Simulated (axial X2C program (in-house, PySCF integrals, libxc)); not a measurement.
## Photoelectron levels of CnO by EOM-IP-CCSD

Computed with an in-house all-electron X2C program for linear molecules (integrals from PySCF): two-component X2C with atomic mean-field Coulomb and Gaunt terms, Gaussian nuclei, basis Cn dyall-cv3z, O dyall-av3z with contracted cores.

R = 1.786 Å (0.960 times 1.860 Å, the PBE0 minimum at charge 0 for the lowest determinant).

Vertical ionisation energies of CnO to the states of CnO⁺:

| Ω of CnO⁺ | vertical IE (eV) | above lowest (cm⁻¹) | ionised spinor | one-hole weight |
| --- | --- | --- | --- | --- |
| 3/2 | 10.194 | 0 | 66% O pπ, 21% Cn dπ | 0.92 |
| 1/2 | 10.862 | 5386 | 59% O pπ, 11% Cn pπ, 10% Cn dπ | 0.93 |
| 5/2 | 13.919 | 30045 | 99% Cn dδ | 0.95 |

Question: Take the first Ω = 1/2 and Ω = 3/2 rows of π character: how far apart are they, and which lies lower?

Answer: E(3/2) − E(1/2) = 0 − 5386 = -5386 cm⁻¹ at EOM-IP-CCSD: inverted, Ω = 3/2 lower. Splittings at this level can be off by ten to twenty per cent.

This point took 25 s on 1 thread of Arm Neoverse V1, with other jobs on the host.

Reference electrons by ω block (each with its −ω partner): 1/2: 32, 3/2: 18, 5/2: 8, 7/2: 2. 18 electrons of CnO correlated (inner shells frozen), 90 natural virtual spinors (a truncated set); levels can be off by some tenths of an eV. Roots sought by Ω: (1/2: 4, 3/2: 3, 5/2: 1); the list ends where they run out and leaves out roots under 60 % one-particle weight. The solver can skip a root, and states that need a further excitation, which the method places far too high, are missing though they may lie low or lowest. T1 of the reference 0.020 (Lee–Taylor). Number of frozen shells: Cn 6 s, 5 p, 3 d, 2 f; O 1 s.
